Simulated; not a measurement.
All-electron atom: Lu III in [Kr] 4d10 4f14 5s2 5p4 6s1 7s2 (not the ground configuration).

Calculated with a radial shooting solver on a logarithmic mesh with Libxc functionals: Dirac Kohn-Sham, PBE, spin-unpolarised, spherical densities, finite nucleus; open shells are shared between the two j in proportion to 2j + 1; Fermi nuclear charge, rms radius 5.37 fm.

Energy parts (eV):
| part | energy |
|---|---|
| total | -396603.08 |
| kinetic | 441952.61 |
| electron-nucleus | -983664.41 |
| Hartree | 153293.60 |
| exchange-correlation | -8184.88 |

Orbitals (lengths in bohr, moments of r in powers of bohr; r(max) is where P^2 peaks):
orbital,occ.,eigenvalue (eV),<1/r>,r(max),<r>
1s1/2,2,-63182.89,82.18,0.01213,0.01932
2s1/2,2,-10780.77,19.88,0.06950,0.08124
2p1/2,2,-10293.35,19.86,0.05192,0.06740
2p3/2,4,-9175.771,16.96,0.05845,0.07501
3s1/2,2,-2471.854,7.292,0.1960,0.2121
3p1/2,2,-2255.841,7.209,0.1838,0.2020
3p3/2,4,-2017.441,6.463,0.1973,0.2162
3d3/2,4,-1650.242,6.353,0.1552,0.1898
3d5/2,6,-1598.181,6.174,0.1589,0.1942
4s1/2,2,-522.2704,3.051,0.4467,0.4781
4p1/2,2,-434.2581,2.941,0.4476,0.4853
4p3/2,4,-380.1240,2.681,0.4763,0.5180
4d3/2,4,-235.3085,2.460,0.4761,0.5413
4d5/2,6,-225.4329,2.396,0.4853,0.5528
5s1/2,2,-97.4816,1.169,1.036,1.145
5p1/2,1.33333,-72.1572,1.050,1.116,1.259
5p3/2,2.66667,-64.4351,0.9668,1.196,1.349
4f5/2,6,-47.9828,1.870,0.4664,0.6919
4f7/2,8,-46.4276,1.842,0.4717,0.7035
6s1/2,1,-26.0791,0.4875,2.445,2.657
7s1/2,2,-10.9352,0.2454,5.181,5.260

The highest occupied level is 7s1/2 at -10.935 eV. Summed over all electrons, <r^2> = 95.32 bohr^2, which gives a Langevin (diamagnetic) susceptibility term of -75.5 x 10^-6 cm^3/mol. The electron density at the nucleus is 1.112e+06 e/bohr^3.

The calculation behind this needed 0.22 s (wall time) on one thread (processor not recorded).
